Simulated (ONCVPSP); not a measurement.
Scattering properties, ONCV potential for Cm (Z = 96)

Cm, optimised norm-conserving Vanderbilt (ONCV), made with ONCVPSP 4.0.1 (PBE, scalar-relativistic). Core [Xe] 4f14 5d10 5f7, reference 6s2 6p6 6d1 7s2. Waves: 6s+7s: rc 2.45 bohr, ncon 4, nbas 8, qcut 5.4 1/bohr, 3 projectors, debl 0.3 Ha; 6p: rc 2.00 bohr, ncon 3, nbas 6, qcut 5.9 1/bohr, 2 projectors, debl 2.9 Ha; 6d: rc 3.55 bohr, ncon 4, nbas 9, qcut 4.5 1/bohr, 2 projectors, debl 1 Ha. Local part: polynomial inside 1.35 bohr (lpopt 5, dvloc0 0 Ha). Core correction: Teter function fitted to the true core (icmod 2), fcfact 0.5.

The phase is arctan(r·R′/R) of the radial function R(r), unwrapped; energies in Ha, scanned from -4 to 5 Ha. A pole is an energy at which the radial function vanishes at the test radius. The pseudo phase is shifted by a multiple of π to meet the all-electron one at the reference energy, and phase errors are pseudo minus all-electron; the curves can meet again beyond the range given. Levels narrower than the energy grid can be missing from the lists of poles.

```json
{"channel": "s", "radius (bohr)": "2.49", "reference energy (Ha)": "-0.17", "poles, all-electron": "-1.97, 2.40", "poles, pseudo": "-1.97, 2.40", "unbroken range about the reference energy with phases within 0.05 rad": "the whole range", "phase error 1 Ha above the reference energy (rad)": "+0.000"}
{"channel": "p", "radius (bohr)": "2.03", "reference energy (Ha)": "-0.95", "poles, all-electron": "0.03", "poles, pseudo": "0.03, 3.84", "unbroken range about the reference energy with phases within 0.05 rad": "below 3.0", "phase error 1 Ha above the reference energy (rad)": "-0.000"}
{"channel": "d", "radius (bohr)": "3.61", "reference energy (Ha)": "-0.07", "poles, all-electron": "0.14, 1.96, 4.89", "poles, pseudo": "0.14, 1.96, 4.26", "unbroken range about the reference energy with phases within 0.05 rad": "below 2.9", "phase error 1 Ha above the reference energy (rad)": "+0.000"}
```

Note: no bound ghost flagged; GHOST(+) flagged for s at 18.1 eV, p at 105.9 eV, d at 123.0 eV.

Phases in the d channel:

```
E (Ha)  all-electron  pseudo
 -3.98         1.461   1.461
 -3.50         1.453   1.453
 -3.02         1.442   1.442
 -2.54         1.429   1.429
 -2.06         1.410   1.410
 -1.58         1.381   1.381
 -1.10         1.330   1.330
 -0.62         1.196   1.196
 -0.14        -0.668  -0.668
  0.34        -1.763  -1.763
  0.82        -3.454  -3.454
  1.30        -4.533  -4.533
  1.78        -4.679  -4.679
  2.26        -4.767  -4.768
  2.74        -4.908  -4.920
  3.22        -6.532  -6.979
  3.70        -7.673  -7.723
  4.18        -7.784  -7.836
  4.66        -7.835  -8.281
```

Timing: the ONCVPSP run behind this took 4.5 s of wall time on one thread (processor not recorded).
